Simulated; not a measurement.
Start from `C[SiH](F)CF` and change one atom or group to get `B[SiH2][SiH](C)F`.

PBE0-D4/def2-TZVP geometries, multiplicity 1. Each molecule was computed in one conformer, which needn't be the lowest.

```csv
property,`C[SiH](F)CF`
LUMO energy (ωB97M-V/def2-TZVPP) / eV,2.07
size of the dipole moment (ωB97M-V/def2-TZVPP) / D,0.70
HOMO energy (PBE/def2-TZVPP) / eV,-7.05
HOMO–LUMO gap (B3LYP/def2-TZVPP) / eV,8.40
LUMO energy (PBE/def2-TZVPP) / eV,-0.70
size of the dipole moment (PBE/def2-TZVPP) / D,0.71
```

Give the same properties after the change, and the shifts. (Estimate.)

Computed: 
```
                                          property  `B[SiH2][SiH](C)F`  shift
             LUMO energy (ωB97M-V/def2-TZVPP) / eV               -0.53  -2.60
size of the dipole moment (ωB97M-V/def2-TZVPP) / D                1.46   0.76
                 HOMO energy (PBE/def2-TZVPP) / eV               -6.66   0.39
             HOMO–LUMO gap (B3LYP/def2-TZVPP) / eV                4.93  -3.47
                 LUMO energy (PBE/def2-TZVPP) / eV               -3.37  -2.67
    size of the dipole moment (PBE/def2-TZVPP) / D                1.63   0.92
```

With PBE0 the HOMO rises by 0.84 eV and the LUMO falls by 2.71 eV, so the gap narrows by about 3.55 eV. PBE moves the HOMO by 0.39 eV and ωB97M-V by 1.14 eV. Dipoles are sizes alone; their direction can turn.

B3LYP here is the variant with VWN-RPA as its local correlation; programs differ in this.

Positive LUMOs are unbound, so they and the gaps depend on the basis.

Wall-clock times of runs on species here (11 to 13 atoms): PBE0-D4/def2-TZVPP single point (2 runs), 2.3 to 3.1 s each; B97M-V/def2-TZVPP single point, 8 s; wB97M-V/def2-TZVPP single point (2 runs), 9 to 11 s each; PBE0-D4/def2-TZVP relaxation (2 runs), 22 s to 1.9 min each; PBE0-D4/def2-TZVP vibrational analysis, 2.6 min. They ran on 4 threads of AMD EPYC 7B13 or Arm Neoverse V2. The hosts were shared, so the times are rough. The program was a development build.
